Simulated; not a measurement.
Reactions of `N[SiH](F)F`.

Gas-phase electronic energies from the program, PBE0-D4/def2-TZVP geometries. CBS: MP2 limit from def2 TZ/QZ plus the TZ coupled-cluster correction, frozen cores. This one scheme is used for every species. Functionals use def2-TZVPP. Elements past krypton have def2 core potentials. For Mo outer-core shells are correlated without core-valence functions, which leaves a few kJ/mol of doubt a bond. Each species was taken in one conformer, which may not be the lowest.

| reaction | B2PLYP (eV) | r2SCAN-D4 (eV) | CCSD(T)/CBS(def2) (eV) |
| --- | --- | --- | --- |
| `N[SiH](F)F` + `CO[SiH](N)O` → `N[Si@H](F)O[Si@@H](N)O` + fluoromethane | 0.17 | 0.15 | 0.16 |
| `N[SiH](F)F` + CH₃SH → `CS[SiH](N)F` + H–F | 1.03 | 0.94 | 0.91 |
| `N[SiH](F)F` + `C[SiH](N)CS` → `C[Si@H](N)[Si@@H](N)F` + `FCS` | 2.67 | 2.62 | 2.75 |
| `N[SiH](F)F` + `CC[SiH](O)O` → `O[SiH](O)C[SiH](F)F` + CH₃NH₂ | 0.90 | 0.83 | 0.88 |
| `N[SiH](F)F` + `N=CCS` → `N=C[SiH](N)F` + `FCS` | 2.35 | 2.31 | 2.39 |
| `N[SiH](F)F` + `CB[SiH2]BC` → `CB[SiH](F)F` + `CB[SiH2]N` | 0.53 | 0.62 | 0.56 |
| `N[SiH](F)F` + `BN` → `BN[SiH](F)F` + NH₃ | 0.15 | 0.15 | 0.10 |
| `N[SiH](F)F` + `CS[SiH2][SiH2]N` → `CS[SiH](N)F` + `N[SiH2][SiH2]F` | 0.29 | 0.33 | 0.34 |
| `N[SiH](F)F` + `CNBO` → `CN[SiH](N)F` + `OBF` | 0.56 | 0.56 | 0.56 |
| `N[SiH](F)F` + `[O]=[Mo](=[O])([F])[Cl]` → `F[SiH](F)F` + `[NH2][Mo](=[O])(=[O])[Cl]` | -0.43 | -0.38 | -0.51 |

Largest T1 diagnostic: 0.024, for `[O]=[Mo](=[O])([F])[Cl]`.

Wall-clock times of runs on species here (2 to 15 atoms): PBE0-D4/def2-TZVPP single point (29 runs), 0.15 to 9 s each on 2 to 4 threads, plus one NVIDIA H100 GPU for 4 of the runs; PBE0-D4/def2-TZVP vibrational analysis (21 runs), 1.2 s to 3.3 min each on 2 to 4 threads. They ran on various AMD EPYC, Arm Neoverse and Intel Xeon processors (where recorded). Some hosts and some GPUs were shared, so the times are rough. The program was a development build.
